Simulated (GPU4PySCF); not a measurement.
Si(Ph)(OMe)3 (C9H14O3Si), SMILES CO[Si](c1ccccc1)(OC)OC.

Geometry optimised at ωB97X-D3(BJ)/def2-TZVP. The isomer is the one that the SMILES or the coordinates give; other isomers of the formula were not compared. The values are those of a single conformer.

Level of theory: ωB97M-V/def2-TZVPD run with GPU4PySCF.

Gas-phase values at a fixed geometry.

```json
{
 "total_energy": "-866.67587 hartree",
 "highest_occupied_level": "-9.46 eV",
 "lowest_empty_level": "0.87 eV",
 "orbital_gap": "10.33 eV",
 "dipole_moment": "1.24 D",
 "quadrupole, principal values (traceless, Buckingham form, about the centre of nuclear charge)": "-9.25, 1.01, 8.24 D·Å",
 "mean_static_polarisability": "138.9 bohr³ (20.58 Å³)",
 "polarisability_principal_values": "116.7, 133.6, 166.4 bohr³"
}
```
